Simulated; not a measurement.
Results of a calculation; reference values are marked as such.
Question: The bohrium ion Bh70+, configuration [Kr] 5s1 (not the ground configuration). Code: a radial shooting solver on a logarithmic mesh with Libxc functionals. Model: scalar-relativistic Kohn-Sham, PBEsol, spin-polarised, spherical densities, finite nucleus; open shells are filled with parallel spins first (spin-orbit coupling, left out, can overturn this in heavy ions); Fermi nuclear charge, rms radius 5.97 fm (estimated from 0.836 A^(1/3) + 0.57 fm). Some entries of the table are withheld. Estimate them.

orbital,occ.,eigenvalue (eV),<1/r> (bohr^-1),r(max) (bohr)
1s up,1,-174411.5,166.8,0.005942
1s down,1,-174410.4,166.8,0.005942
2s up,1,-38390.44,39.44,0.03747
2s down,1,-38389.75,39.44,0.03747
2p up,3,-30791.30,29.50,0.03388
2p down,3,-30790.67,29.50,0.03388
3s up,1,-13340.43,14.43,0.1070
3s down,1,-13339.64,14.43,0.1070
3p up,3,-11269.06,11.73,0.1136
3p down,3,-11268.23,11.73,0.1136
3d up,5,-9938.711,10.64,0.09333
3d down,5,-9937.926,10.64,0.09333
4s up,1,-6375.137,6.906,0.2273
4s down,1,-6373.247,6.908,0.2273
4p up,3,-5614.776,5.908,0.2456
4p down,3,-5612.464,5.912,0.2456
4d up,0,-5085.113,5.439,0.2413
4d down,0,-5082.673,5.443,0.2413
5s up,1,(1),(2),0.4032
5s down,0,(3),(4),0.4030
5p up,0,-3360.943,(5),0.4339
5p down,0,-3352.716,(6),0.4339

Answer: 
(1) 5s up eigenvalue (eV): -3712.342
(2) 5s up <1/r> (bohr^-1): 3.992
(3) 5s down eigenvalue (eV): -3704.111
(4) 5s down <1/r> (bohr^-1): 3.993
(5) 5p up <1/r> (bohr^-1): 3.533
(6) 5p down <1/r> (bohr^-1): 3.532

Time and hardware: the run behind this took 0.27 s (wall time) on one thread (processor not recorded).
